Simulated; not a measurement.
Values are calculated unless marked as measured or tabulated.
Correlation energies from several functionals, in hartree. Species: Al2+ [Ne] 3s1; Eu2+ [Xe] 4f7. Code: a radial shooting solver on a logarithmic mesh with Libxc functionals. Model: non-relativistic Kohn-Sham, LDA (Slater exchange, Perdew-Wang correlation), spin-polarised, spherical densities, point nucleus. Every spin shell is full or empty, so the densities are truly spherical. Functionals are evaluated on that one density, not self-consistently.

functional,Al2+,Eu2+
PW92,-0.87670,-6.1121
VWN5,-0.88121,-6.1384
PZ,-0.87355,-6.1050
Wigner,-0.54277,-3.2203
Chachiyo,-0.86093,-6.0301
PBEsol,-0.46376,-3.9289
LYP,-0.44319,-3.2040
P86,-0.44032,-3.9375
PW91,-0.43377,-3.7609
AM05,-0.79050,-5.7266
revTPSS,-0.40307,-3.5247
SCAN,-0.39009,-3.5204
r2SCAN,-0.39347,-3.5368
B95,-0.46197,-4.3115
Tao-Mo,-0.35390,-3.3944

Timing: of two timed runs behind this, the shorter took 0.17 s of wall time and the longer 0.38 s, on one thread (processor not recorded).
